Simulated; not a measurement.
Cost and result for the atomization energy of C2H6OSSi, SMILES `OC1(S)C[SiH2]1` (11 atoms, 11 bonds).

Z-matrix (Å, degrees):
```
C
S 1 1.793
C 1 1.545 2 110.6
O 1 1.389 2 116.2 3 136.3
Si 1 1.860 2 118.1 3 -72.2
H 2 1.344 1 97.4 3 154.7
H 3 1.087 1 112.8 2 138.9
H 3 1.085 1 118.1 2 2.9
H 4 0.966 1 107.9 2 -59.7
H 5 1.476 1 118.7 2 -5.9
H 5 1.478 1 119.1 2 -156.5
```

The species carries charge 0 and has multiplicity 1. Geometry: relaxed with PBE0-D4/def2-TZVP. It is one conformer, not always the lowest. Program: an electronic-structure code. All runs use 4 threads of an Arm Neoverse V2 on a shared host. Times are those of one run each, without the atoms' runs, and a repeat can differ threefold. Electronic energies, without spin–orbit coupling; frozen cores. CCSD(T)/CBS adds CCSD(T) − MP2 in def2-TZVPP to the MP2 limit, and its time is that of the two runs behind it. T1 = 0.012. HSE06 is the plane-wave form, built on full-range PBE exchange.

CCSD(T)/CBS is a level of theory with its own doubt, some kJ/mol a heavy atom from the limit and from the frozen cores, so smaller differences don't rank the functionals.

```tsv
level	functions	wall time	atomization (kJ/mol)	difference from CCSD(T)/CBS	per bond
BLYP-D4/def2-TZVPP	261	2.4 s	3845.4	-18.2	-1.7
revPBE-D4/def2-TZVPP	261	2.5 s	3858.1	-5.5	-0.5
HSE06-D4/def2-TZVPP	261	4 s	3880.3	16.7	1.5
CCSD(T)/def2-SVP	108	5.5 s	3613.0	-250.6	-22.8
r2SCAN-D4/def2-TZVPP (with forces)	261	6.5 s	3881.3	17.7	1.6
r2SCANh-D4/def2-TZVPP	261	7 s	3853.1	-10.5	-1.0
B2PLYP/def2-TZVPP	261	7.5 s	3801.3	-62.3	-5.7
ωB97X-V/def2-TZVPP	261	9 s	3883.8	20.2	1.8
B97M-V/def2-TZVPP	261	11 s	3881.7	18.1	1.6
ωB97M-V/def2-TZVPP (with forces)	261	14 s	3883.3	19.7	1.8
MP2/def2-QZVPP	491	28 s	3887.0	23.4	2.1
CCSD(T)/def2-TZVPP	261	3 min	3747.4	-116.2	-10.6
CCSD(T)/CBS(def2)	–	3.5 min	3863.6	0.0	0.0
```

From PBE to PBE0 (25 % exact exchange), in def2-TZVPP and without D4, the atomization energy moves by −75.5 kJ/mol: exact exchange takes away binding that semilocal exchange gives to molecules. At CCSD(T), def2-SVP lies −250.6 kJ/mol from the extrapolated value and def2-TZVPP −116.1 kJ/mol: correlation converges slowly with the basis, and small sets miss more of it in the bonded molecule than in its fragments. In def2-TZVPP, CCSD(T) changes the Hartree–Fock value by +1060.4 kJ/mol (the triples alone add +70.5 kJ/mol) and MP2 changes it by +1131.3 kJ/mol; breaking electron pairs costs correlation energy, which Hartree–Fock lacks.
